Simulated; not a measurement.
Species: At LXXXIII. Configuration: [He] 2s1 (the NIST ground configuration). All-electron calculation, Dirac Kohn-Sham, BLYP, spin-unpolarised, spherical densities, finite nucleus; Fermi nuclear charge, rms radius 5.5391 fm. Program: a radial shooting solver on a logarithmic mesh with Libxc functionals.

Radial electron density D(r) = 4 pi r^2 rho(r):

r (bohr),D(r) (e/bohr)
0.001247,18.39
0.001511,23.79
0.001816,30.15
0.002183,37.81
0.002624,46.80
0.003179,57.51
0.003821,68.73
0.004593,80.31
0.005566,91.77
0.00669,100.8
0.008042,106.4
0.009744,107.0
0.01171,101.3
0.01408,89.54
0.01692,73.05
0.0205,53.89
0.02465,37.42
0.02963,25.89
0.0359,20.13
0.04315,18.86
0.05186,18.44
0.06284,16.03
0.07554,11.48
0.0908,6.415
0.1091,2.677
0.1322,0.7454
0.159,0.1445
0.1911,0.01737

D(r) has 1 maximum, at r = 0.00899 bohr.

Cost: the run behind this took 0.02 s of wall time on one thread (processor not recorded).
